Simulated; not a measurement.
Consider the substitution at a C–O bond: `COCBF` + NH₃ → `NCBF` + CH₃OH.

Isolated molecules relaxed with PBE0-D4/def2-TZVP; ΔE leaves out vibrations. CCSD(T)/CBS is the MP2 limit (def2-TZVPP, def2-QZVPP) plus CCSD(T) − MP2 in def2-TZVPP, frozen cores. This one scheme is used for every species. DFT in def2-TZVPP. B3LYP here is the variant with VWN-RPA as its local correlation; programs differ in this. Each species was taken in one conformer, which may not be the lowest.

(1) Is it downhill or uphill in electronic energy at CCSD(T)/CBS, and by how much? (An estimate is asked.)

(2) What do these levels give: r2SCAN-D4, PBE0-D4, B3LYP-D4, ωB97X-V, B2PLYP, PBE, B3LYP, SCS-MP2/def2-TZVPP, CCSD/def2-TZVPP, HF/def2-QZVPP, MP2/def2-QZVPP, SCS-MP2/def2-QZVPP? (Best estimate.)

Largest T1 diagnostic among the species: 0.012.

Answers

(1) The calculation gave: Downhill: ΔE = -0.05 eV.

(2) The calculation gave: r2SCAN-D4 -0.02, PBE0-D4 -0.07, B3LYP-D4 -0.03, ωB97X-V -0.03, B2PLYP -0.04, PBE -0.06, B3LYP -0.05, SCS-MP2/def2-TZVPP -0.04, CCSD/def2-TZVPP -0.04, HF/def2-QZVPP -0.07, MP2/def2-QZVPP -0.06, SCS-MP2/def2-QZVPP -0.06 eV.

Wall times of runs on species here (4 to 11 atoms): PBE0-D4/def2-TZVPP single point (4 runs), 0.46 to 2.6 s each on 2 to 4 threads; CCSD(T)/def2-QZVPP single point (2 runs), 10 to 87 s each on 2 threads. They ran on AMD EPYC 7R13 or Arm Neoverse V1 (where recorded). Some hosts were shared, and the program was a development build.
